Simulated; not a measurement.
# AlGeH2LiSi: which of two structures lies lower

We compare X, a singlet given by its coordinates, with Y, a singlet given by its coordinates. Both are isolated molecules in the gas phase, relaxed with PBE0-D3(BJ)/def2-SVP.

X (Å):

```json
{"atom": "Al", "x (Å)": "-0.0975", "y (Å)": "-0.1592", "z (Å)": "0.1592"}
{"atom": "Ge", "x (Å)": "-1.6303", "y (Å)": "1.9142", "z (Å)": "1.8091"}
{"atom": "Li", "x (Å)": "-2.5831", "y (Å)": "0.1783", "z (Å)": "-0.4704"}
{"atom": "Si", "x (Å)": "-0.7909", "y (Å)": "2.0644", "z (Å)": "-0.2363"}
{"atom": "H", "x (Å)": "1.2150", "y (Å)": "-0.9738", "z (Å)": "0.5228"}
{"atom": "H", "x (Å)": "-1.3277", "y (Å)": "-1.1574", "z (Å)": "-0.3837"}
```

Close contacts (Å): Al1–Ge2 3.06, Al1–Li3 2.59, Al1–Si4 2.36, Ge2–Li3 3.02, Ge2–Si4 2.22, Li3–Si4 2.61, Al1–H5 1.59, Al1–H6 1.67, Li3–H6 1.84.

Y (Å):

```yaml
atoms:
  - { symbol: Al, position_ang: [0.0949, -0.2146, -0.7159] }
  - { symbol: Ge, position_ang: [1.1466, 0.7009, 1.2371] }
  - { symbol: Li, position_ang: [-3.2944, 1.4187, 2.1673] }
  - { symbol: Si, position_ang: [-1.1902, 0.7820, 1.1330] }
  - { symbol: H, position_ang: [-1.6850, 0.1160, -0.2569] }
  - { symbol: H, position_ang: [-0.3201, -0.8837, -2.1028] }
```

Close contacts (Å): Al1–Ge2 2.40, Al1–Si4 2.46, Ge2–Si4 2.34, Li3–Si4 2.43, Al1–H5 1.87, Al1–H6 1.59, Si4–H5 1.62.

Energies in hartree; the thermal terms are from PBE0-D3(BJ)/def2-SVP harmonic frequencies (ideal gas, rigid rotor, one conformer each, 298.15 K, 1 atm) and include the zero-point energy:

```
                                X            Y
E, CCSD(T)/def2-TZVP  −2615.341155  −2615.329980
   zero-point energy      0.017442      0.017092
        H(298 K) − E      0.024849      0.024704
        G(298 K) − E     −0.014088     −0.014923
```

Task: Work out ΔE, ΔE₀, ΔH and ΔG for X → Y in kJ/mol (1 Eh = 2625.50 kJ/mol) and the equilibrium ratio [Y]/[X].

Result: 1. ΔE = −2615.329980 − (−2615.341155) = +0.011175 Eh = +29.34 kJ/mol.
2. ΔE₀ = ΔE + ΔZPE = +0.011175 + (−0.000350) Eh = +28.42 kJ/mol.
3. ΔH = ΔE + (−0.000145) Eh = +28.96 kJ/mol.
4. ΔG = ΔE + (−0.000835) Eh = +27.15 kJ/mol, so ΔS = (ΔH − ΔG)/T = +6.1 J/(mol K).
5. kT = 0.9442 mEh, so K = [Y]/[X] = exp(−ΔG/kT) = exp(−10.95) ≈ 1.8 × 10^−5.

Structure X is favoured at this temperature. An error of 4 kJ/mol in ΔG would change K by a factor of 5. Mirror images and further conformers aren't counted.

Other levels gave ΔE = +20.1 (PBE0-D3(BJ)/def2-SVP); +32.6 (HF/def2-TZVP); +28.7 (MP2/def2-TZVP) kJ/mol. The correlated steps freeze 19 core orbitals; the filled d shell of Ge is correlated; the last core shell of Li is correlated, in a basis made for valence electrons. Programs: an electronic-structure code.

Time and hardware: 8 timed runs behind this (inputs of 6 atoms) took 13 to 97 s of wall time each (median 36 s), on 2 threads of Arm Neoverse V1. Launch command: `dft run input.yaml --threads 2 --pin off --max-ram 4350MiB --events-out events.jsonl --progress --plain --runs-dir runs`. The hosts were shared, and the program was a development build.
